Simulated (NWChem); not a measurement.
# AlH3OF2; SMILES of its parts O.[F][AlH][F]

```xyz
7

Al    -0.3391    -0.4929     0.0000
H     -0.4971    -2.0658     0.0000
F     -0.6192     0.3787     1.4288
F     -0.6192     0.3787    -1.4288
O      1.5969     0.0468     0.0000
H      1.6380     0.6412     0.7815
H      1.6380     0.6412    -0.7815
```
Atoms are numbered in this order, from 1.

Results from NWChem. Pople sets run with spherical d functions. Structure relaxed at the PBE-D3(BJ)/def2-SVP level.

Order these by “highest occupied level (eV)”, lowest first: TPSS/6-31+G*; TPSS/STO-3G; TPSS/3-21G.

TPSS/6-31+G* (-7.99), TPSS/3-21G (-7.27), TPSS/STO-3G (-1.07)
